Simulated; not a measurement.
Reactions of FHZn (`[F][ZnH]`).

Computed with an electronic-structure code on PBE0-D4/def2-TZVP structures; ΔE is electronic, products minus reactants. CBS: MP2 limit from def2 TZ/QZ plus the TZ coupled-cluster correction, frozen cores. This one scheme is used for every species. Functionals use def2-TZVPP. Scalar relativity is left out up to krypton. One conformer a species, not always the lowest.

```tsv
reaction	B2PLYP (eV)	ωB97M-V (eV)	CCSD(T)/CBS(def2) (eV)
`[F][ZnH]` + `BNC` → `B[N](C)[ZnH]` + H–F	0.78	0.76	0.69
`[F][ZnH]` + CH₃NH₂ → `C[NH][ZnH]` + H–F	0.81	0.80	0.76
`[F][ZnH]` + CH₃OH → `O[CH2][ZnH]` + H–F	1.41	1.35	1.36
`[F][ZnH]` + `OC(F)F` → `FC(F)[O][ZnH]` + H–F	0.15	0.14	0.10
```

Largest T1 diagnostic: 0.018, for `[F][ZnH]`.

Wall times of runs on species here: PBE0-D4/def2-TZVP vibrational analysis (9 runs), 1.2 s to 2.5 min each. They ran on 2 to 4 threads of various AMD EPYC, Arm Neoverse and Intel Xeon processors (where recorded). Some shared hosts; development build.
